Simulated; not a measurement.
```yaml
crystal:
  periodic: [false, false, false]
  atoms:
    - {symbol: O, position_ang: [0.320099, 1.060277, -2.285490]}
    - {symbol: C, position_ang: [0.165492, 0.548141, -1.181648]}
    - {symbol: C, position_ang: [1.343523, 0.044961, -0.407642]}
    - {symbol: C, position_ang: [2.616640, 0.177472, -0.981505]}
    - {symbol: C, position_ang: [3.767147, -0.274390, -0.308283]}
    - {symbol: C, position_ang: [3.663184, -0.872896, 0.964078]}
    - {symbol: C, position_ang: [2.412508, -1.019974, 1.563315]}
    - {symbol: C, position_ang: [1.252830, -0.561262, 0.877681]}
    - {symbol: S, position_ang: [-0.241231, -0.798980, 1.722504]}
    - {symbol: C, position_ang: [-1.471175, -0.161903, 0.681434]}
    - {symbol: C, position_ang: [-2.797809, -0.256178, 1.187911]}
    - {symbol: C, position_ang: [-3.857354, 0.229746, 0.422308]}
    - {symbol: C, position_ang: [-3.606409, 0.806775, -0.839431]}
    - {symbol: C, position_ang: [-2.292190, 0.897171, -1.335141]}
    - {symbol: C, position_ang: [-1.203634, 0.418403, -0.591142]}
    - {symbol: H, position_ang: [2.675571, 0.647411, -1.975161]}
    - {symbol: H, position_ang: [4.754544, -0.158857, -0.779900]}
    - {symbol: H, position_ang: [4.563820, -1.224997, 1.487806]}
    - {symbol: H, position_ang: [2.318202, -1.485848, 2.556401]}
    - {symbol: H, position_ang: [-2.980803, -0.708829, 2.174710]}
    - {symbol: H, position_ang: [-4.885239, 0.160327, 0.807074]}
    - {symbol: H, position_ang: [-4.443311, 1.189647, -1.442531]}
    - {symbol: H, position_ang: [-2.074395, 1.343805, -2.317359]}
basis:
  gaussian: {orbitals: def2-TZVP, initial_orbitals: start.molden}
total_charge: 1
magnetization: {spin_polarized: true, initial_magnetization: 1}
hamiltonian: {xc: pbe0, dispersion: d4}
scf: {omitted_lower_state_checks: [starts]}
output: {orbitals: {seedname: orbitals}}
```

The file start.molden holds the orbitals of an earlier run on this structure, at another level or in another basis.

```sh
$ dft run in.yaml --threads 4 --pin off --events-out ev --progress --plain --max-ram 6963MiB
```

Does this run fit into the memory that it is given?

No. It has 519 basis functions, and the program plans for 8 GiB where 7 GiB are given.

Time and hardware: the PBE0-D4/def2-TZVP single point behind this (23 atoms in its input) lasted 26 s of wall time on 4 threads of Intel Xeon at 2.5 GHz. The host was shared, and the program was a development build.
